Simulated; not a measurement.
C2H8N, charge +1, singlet, at a GFN2-xTB geometry; the program with HF/cc-pVDZ.

This input is right and runs as meant.

Here is a job for the program.
Input:
```yaml
crystal:
  periodic: [false, false, false]
  atoms:
    - {symbol: C, position_ang: [-0.02333821, -0.27178422, 1.23058526]}
    - {symbol: N, position_ang: [0.03459018, 0.54534707, 0.00080941]}
    - {symbol: C, position_ang: [-0.01095720, -0.26891545, -1.23138777]}
    - {symbol: H, position_ang: [0.81917921, -0.96023702, 1.25829085]}
    - {symbol: H, position_ang: [0.01259112, 0.36354745, 2.11314052]}
    - {symbol: H, position_ang: [-0.94632669, -0.84824181, 1.24954279]}
    - {symbol: H, position_ang: [0.89993071, 1.10048027, 0.00580798]}
    - {symbol: H, position_ang: [0.83180433, -0.95731169, -1.25222260]}
    - {symbol: H, position_ang: [0.03383921, 0.36847078, -2.11205406]}
    - {symbol: H, position_ang: [-0.93370156, -0.84531649, -1.26097066]}
    - {symbol: H, position_ang: [-0.75367517, 1.20537707, -0.00238562]}
basis:
  gaussian:
    orbitals: cc-pVDZ
hamiltonian:
  xc: hf
total_charge: 1
```

It converges to -134.62680 Eh.

Edit:
```diff
 total_charge: 1
+magnetization: {spin_polarized: true, initial_magnetization: 1}
```

**Question.** Predict the outcome of the edited job.

**Answer.** initial_magnetization was given the multiplicity, not the unpaired electrons. The program stops before any SCF cycle: `Error: a molecule whose nuclei and cores have a total charge of 27 cannot have a net charge of 1 together with 1 unpaired electrons`.

Edit:
```diff
 total_charge: 1
+accuracy: tight
```

**Question.** What does the program do after this edit?

**Answer.** accuracy has a value that isn't offered. The program stops before any SCF cycle: `Error: YAML parse error: error: line 21 column 1: unknown variant 'tight', expected one of low, medium, high`.

Edit:
Input:
```diff
   gaussian:
-    orbitals: cc-pVDZ
+    orbitals_basis: cc-pVDZ
 hamiltonian:
```

**Question.** What happens when this is run?

**Answer.** A key is misspelt. The program stops before any SCF cycle: `Error: YAML parse error: error: line 17 column 5: unknown field 'orbitals_basis', expected one of orbitals, fitting, final_grid, nuclear_model, ghost_atoms, point_charges, symmetry_tolerance_ang, pivot_positions_ang, initial_orbitals, maximum_overlap, occupati`.

Edit:
```diff
   atoms:
-    - {symbol: C, position_ang: [-0.02333821, -0.27178422, 1.23058526]}
+    - {symbol: C, position: [-0.02333821, -0.27178422, 1.23058526]}
```

**Question.** Predict the outcome of the edited job.

**Answer.** position was typed without its unit. The program stops before any SCF cycle: `Error: invalid value for 'crystal.atoms': an atom of a molecule in open space has symbol and position_ang alone`.

Edit:
```diff
 crystal:
-  periodic: [false, false, false]
   atoms:
```

**Question.** What does the program do after this edit?

**Answer.** periodic was left out. The program stops before any SCF cycle: `Error: YAML parse error: error: line 2 column 3: crystal: missing field 'lattice' (a structure is typed as 'lattice' and 'atoms', a molecule's as 'atoms' in Å alone, or read from a run's directory, 'checkpoint')`.
